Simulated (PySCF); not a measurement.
Stepwise substitution at one centre (Ga N(CH3)2-I). Isolated molecules, 0 K electronic values unless said otherwise. One relaxed conformer stands for each flexible species; it need not be the lowest. Strings in code marks are SMILES.

The HOMO from two functionals at the same geometries (PBE0-D3(BJ)/def2-SVP), both in PySCF: PBE-D3(BJ)/def2-TZVP and ωB97X-D3(BJ)/def2-TZVP. 

```csv
species,PBE-D3(BJ)/def2-TZVP (eV),ωB97X-D3(BJ)/def2-TZVP (eV)
0 of 3 N(CH3)2 replaced by I (`C[N](C)[Ga]([N](C)C)[N](C)C`),-4.52,-8.18
2 of 3 N(CH3)2 replaced by I,-5.54,-9.14
3 of 3 N(CH3)2 replaced by I (`[Ga]([I])([I])[I]`),-6.64,-10.05
```

Over these rows, drawn at random from the members with no instability flagged (it was tested for open shells, ions and some series alone), PBE minus ωB97X-D3(BJ): mean +3.56 eV, from +3.41 eV to +3.66 eV.
